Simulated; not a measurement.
Reactions of CH6AlNSi, SMILES `N=[C]([AlH2])[SiH3]`.

Gas-phase electronic energies from the program, PBE0-D4/def2-TZVP geometries. CCSD(T)/CBS adds triple-zeta CCSD(T) − MP2 to the extrapolated MP2 energy (def2 sets, frozen cores). This one scheme is used for every species, atoms too. Functionals use def2-TZVPP. Open shells (•) are unrestricted, without spin–orbit coupling. Spin–orbit coupling would lower the free atoms: a little for Al, C, Si. Bonds to Zn are less sure, by a few kJ/mol each and by 10 to 20 or more in all where they break to atoms, as the def2 sets lack core-valence functions. Scalar relativity is left out up to krypton. One conformer a species, not always the lowest.

| reaction | MP2/CBS(def2) (eV) | CCSD/CBS(def2) (eV) | PBE-D4 (eV) | r2SCAN-D4 (eV) | CCSD(T)/CBS(def2) (eV) |
| --- | --- | --- | --- | --- | --- |
| `N=[C]([AlH2])[SiH3]` + `[NH2][AlH2]` → `[AlH2][NH][AlH2]` + `N=C[SiH3]` | -1.13 | -1.13 | -1.00 | -1.12 | -1.11 |
| `N=[C]([AlH2])[SiH3]` + `OC1=CS1` → `[SiH3]OC1=CS1` + `N=[CH][AlH2]` | -1.11 | -1.10 | -0.87 | -1.01 | -1.07 |
| `N=[C]([AlH2])[SiH3]` + `N[SiH2]F` → `F[SiH2][NH][AlH2]` + `N=C[SiH3]` | -1.20 | -1.21 | -1.07 | -1.19 | -1.19 |
| `N=[C]([AlH2])[SiH3]` + `CO[SiH](O)O` → `CO[SiH](O)O[SiH3]` + `N=[CH][AlH2]` | -1.19 | -1.23 | -0.96 | -1.13 | -1.17 |
| `N=[C]([AlH2])[SiH3]` + `NC#C[SiH3]` → `[AlH2][NH]C#C[SiH3]` + `N=C[SiH3]` | -1.27 | -1.26 | -1.12 | -1.23 | -1.23 |
| `N=[C]([AlH2])[SiH3]` → `[AlH2][N]1C[SiH2]1` | -1.44 | -1.27 | -1.22 | -1.36 | -1.25 |
| `N=[C]([AlH2])[SiH3]` + CH₃OH → `C[O][AlH2]` + `N=C[SiH3]` | -1.54 | -1.55 | -1.41 | -1.55 | -1.51 |
| `N=[C]([AlH2])[SiH3]` + NH₃ → `N=C(N)[SiH3]` + `[AlH3]` | 0.02 | 0.04 | -0.09 | -0.12 | 0.06 |
| `N=[C]([AlH2])[SiH3]` → Al• + C• + 6 H• + N• + Si• | 32.43 | 31.82 | 32.57 | 32.19 | 32.31 |
| `N=[C]([AlH2])[SiH3]` + `[BH2][Zn][F]` → `[F][Zn][BH][SiH3]` + `N=[CH][AlH2]` | 0.05 | -0.04 | -0.07 | -0.05 | -0.02 |

Largest T1 diagnostic: 0.018, for Al•.

Wall times of runs on species here (4 to 14 atoms): PBE-D4/def2-TZVPP single point (21 runs), 0.4 to 5.5 s each on 2 to 4 threads, plus one NVIDIA H100 GPU for one of the runs; PBE0-D4/def2-TZVP vibrational analysis (19 runs), 6 s to 4.4 min each on 2 to 4 threads. They ran on various AMD EPYC, Arm Neoverse and Intel Xeon processors (where recorded). Some hosts and some GPUs were shared, so the times are rough. The program was a development build.
